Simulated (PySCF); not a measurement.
# CmN: frontier orbitals

ωB97X at R = 1.813 Å; PySCF, spin-free X2C with a Gaussian nucleus, basis sets Cm ANO-RCC-VDZP, N ANO-RCC-VDZP. State: octet, about 7.2 electrons in the 5f shell (Mulliken). Only the outer orbitals are listed, counted within each symmetry.

```tsv
spin	orbital	occ.	ε (eV)	on Cm (%)	main shells (%)
α	11π	1	-7.38	49	51 N p, 38 Cm d, 8 Cm f
α	11π	1	-7.38	49	51 N p, 38 Cm d, 8 Cm f
α	19σ	1	-6.05	62	36 N p, 30 Cm s, 18 Cm p
α	20σ	0	-0.23	90	54 Cm s, 30 Cm d, 10 N p
α	6δ	0	2.11	100	100 Cm d
α	6δ	0	2.11	100	100 Cm d
β	10π	1	-8.26	32	68 N p, 21 Cm d, 10 Cm f
β	10π	1	-8.26	32	68 N p, 21 Cm d, 10 Cm f
β	18σ	1	-7.72	39	60 N p, 16 Cm f, 11 Cm p
β	19σ	0	-0.59	99	85 Cm s
β	11π	0	2.55	100	81 Cm p, 18 Cm d
β	11π	0	2.55	100	81 Cm p, 18 Cm d
```

Task: Which are the highest filled and the lowest empty level, where do they sit, and how wide is the gap?

Result: Highest filled α 19σ at -6.05 eV (in %: 36 N p, 30 Cm s, 18 Cm p); lowest empty β 19σ at -0.59 eV (in %: 85 Cm s); the gap at ωB97X is 5.46 eV.

```json
{
  "bond order (Mayer)": "3.12",
  "⟨S²⟩": "15.898",
  "charge on Cm (Mulliken, basis-dependent)": "0.54",
  "charge on Cm (Löwdin, basis-dependent)": "0.34",
  "dipole moment (positive dipole means Cm(−)N(+))": "-5.14 D"
}
```

Spin–orbit coupling is left out, which matters for elements this heavy, above all for dissociation energies. The state is the lowest single determinant that the PBE0 search found; with open d or f shells the true ground state can be another one.
